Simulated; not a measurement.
Am IV, configuration [Rn] 5f4.5 6d1.5 (fractional occupations, a model configuration). Calculated with a radial shooting solver on a logarithmic mesh with Libxc functionals: scalar-relativistic Kohn-Sham, r2SCAN, spin-unpolarised, spherical densities, finite nucleus; meta-GGA in the generalised Kohn-Sham scheme; Fermi nuclear charge, rms radius 5.9048 fm.

Unscreened Slater integrals over Kohn-Sham orbitals (eV).

F0(6d,6d): 10.657
F2(6d,6d): 5.7434
F4(6d,6d): 3.8710
F0(6d,5f): 12.949
F2(6d,5f): 4.5063
F4(6d,5f): 2.4428
G1(6d,5f): 2.4241
G3(6d,5f): 1.9097
G5(6d,5f): 1.4673
F0(6d,6p): 12.162
F2(6d,6p): 5.9800
G1(6d,6p): 6.6135
G3(6d,6p): 4.1847
F0(6d,6s): 12.706
G2(6d,6s): 3.4012
F0(5f,5f): 20.923
F2(5f,5f): 10.459
F4(5f,5f): 6.8414
F6(5f,5f): 5.0259
F0(5f,6p): 16.804
F2(5f,6p): 7.5346
G2(5f,6p): 4.9043
G4(5f,6p): 3.6543
F0(5f,6s): 19.087
G3(5f,6s): 6.0023
F0(6p,6p): 14.934
F2(6p,6p): 8.2057
F0(6p,6s): 16.196
G1(6p,6s): 10.170
F0(6s,6s): 18.031

Derived for the open shells (J is the average intra-shell exchange parameter used in DFT+U). 5f: F4/F2 = 0.654, F6/F2 = 0.481, J = (286 F2 + 195 F4 + 250 F6)/6435 = 0.8674 eV. 6d: Racah B = F2/49 - 5 F4/441 = 0.07332 eV, C = 35 F4/441 = 0.3072 eV, C/B = 4.19, F4/F2 = 0.674, J = (F2 + F4)/14 = 0.6867 eV.

Run time: the calculation behind this needed 0.16 s on one thread (processor not recorded).
